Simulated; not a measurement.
Es2+, 97 electrons, occupied as [Rn] 5f11.

Method: scalar-relativistic Kohn-Sham, AM05, spin-polarised, spherical densities, finite nucleus; open shells are filled with parallel spins first (spin-orbit coupling, left out, can overturn this in heavy ions); Fermi nuclear charge, rms radius 5.85 fm (estimated from 0.836 A^(1/3) + 0.57 fm); computed with a radial shooting solver on a logarithmic mesh with Libxc functionals.

Energy parts (eV):
total: -919160.45
kinetic: 1116624.37
electron-nucleus: -2358905.04
Hartree: 337396.68
exchange-correlation: -14276.47

Orbitals (lengths in bohr, moments of r in powers of bohr; <r^-3> diverges for s and p1/2; r(max) is where P^2 peaks):
1s up: occ. 1; eigenvalue (eV) -138907.7; r(max) 0.007070; <r> 0.01220
1s down: occ. 1; eigenvalue (eV) -138907.7; r(max) 0.007070; <r> 0.01220
2s up: occ. 1; eigenvalue (eV) -26745.92; r(max) 0.04300; <r> 0.05118
2s down: occ. 1; eigenvalue (eV) -26745.89; r(max) 0.04300; <r> 0.05117
2p up: occ. 3; eigenvalue (eV) -21611.35; r(max) 0.03758; <r> 0.04874; <r^-3> 65270
2p down: occ. 3; eigenvalue (eV) -21611.33; r(max) 0.03758; <r> 0.04874; <r^-3> 65270
3s up: occ. 1; eigenvalue (eV) -6918.256; r(max) 0.1223; <r> 0.1323
3s down: occ. 1; eigenvalue (eV) -6917.862; r(max) 0.1223; <r> 0.1323
3p up: occ. 3; eigenvalue (eV) -5516.689; r(max) 0.1270; <r> 0.1382; <r^-3> 16300
3p down: occ. 3; eigenvalue (eV) -5516.273; r(max) 0.1270; <r> 0.1382; <r^-3> 16300
3d up: occ. 5; eigenvalue (eV) -4432.963; r(max) 0.1042; <r> 0.1262; <r^-3> 1685
3d down: occ. 5; eigenvalue (eV) -4432.626; r(max) 0.1042; <r> 0.1262; <r^-3> 1685
4s up: occ. 1; eigenvalue (eV) -1844.538; r(max) 0.2714; <r> 0.2843
4s down: occ. 1; eigenvalue (eV) -1844.255; r(max) 0.2714; <r> 0.2843
4p up: occ. 3; eigenvalue (eV) -1387.951; r(max) 0.2937; <r> 0.3095; <r^-3> 4456
4p down: occ. 3; eigenvalue (eV) -1387.692; r(max) 0.2937; <r> 0.3095; <r^-3> 4455
4d up: occ. 5; eigenvalue (eV) -975.4796; r(max) 0.2962; <r> 0.3199; <r^-3> 425.9
4d down: occ. 5; eigenvalue (eV) -975.1909; r(max) 0.2962; <r> 0.3198; <r^-3> 425.9
4f up: occ. 7; eigenvalue (eV) -555.3876; r(max) 0.2534; <r> 0.3101; <r^-3> 98.00
4f down: occ. 7; eigenvalue (eV) -554.9773; r(max) 0.2534; <r> 0.3100; <r^-3> 98.01
5s up: occ. 1; eigenvalue (eV) -433.2806; r(max) 0.5530; <r> 0.5779
5s down: occ. 1; eigenvalue (eV) -432.0636; r(max) 0.5527; <r> 0.5775
5p up: occ. 3; eigenvalue (eV) -287.0500; r(max) 0.6188; <r> 0.6552; <r^-3> 1144
5p down: occ. 3; eigenvalue (eV) -285.5483; r(max) 0.6184; <r> 0.6545; <r^-3> 1148
5d up: occ. 5; eigenvalue (eV) -146.6109; r(max) 0.6911; <r> 0.7584; <r^-3> 91.40
5d down: occ. 5; eigenvalue (eV) -144.8900; r(max) 0.6903; <r> 0.7577; <r^-3> 91.72
5f up: occ. 7; eigenvalue (eV) -19.7919; r(max) 0.8482; <r> 1.135; <r^-3> 10.61
5f down: occ. 4; eigenvalue (eV) -18.1575; r(max) 0.8479; <r> 1.153; <r^-3> 10.45
6s up: occ. 1; eigenvalue (eV) -73.3426; r(max) 1.162; <r> 1.274
6s down: occ. 1; eigenvalue (eV) -71.8063; r(max) 1.164; <r> 1.280
6p up: occ. 3; eigenvalue (eV) -39.6233; r(max) 1.416; <r> 1.611; <r^-3> 171.4
6p down: occ. 3; eigenvalue (eV) -38.5434; r(max) 1.423; <r> 1.626; <r^-3> 166.8

The highest occupied level is 5f down at -18.158 eV. Summed over all electrons, <r^2> = 53.19 bohr^2, which gives a Langevin (diamagnetic) susceptibility term of -42.1 x 10^-6 cm^3/mol. The density falls to 0.001 e/bohr^3 at r = 3.52 bohr. The electron density at the nucleus is 1.252e+07 e/bohr^3 (large components only). The spin density at the nucleus is -7.95 e/bohr^3 (1s 0.01, 2s -2.55, 3s -11.91, 4s 8.91, 5s -39.48, 6s 37.07).

The calculation behind this took 0.37 s of wall time on one thread (processor not recorded).
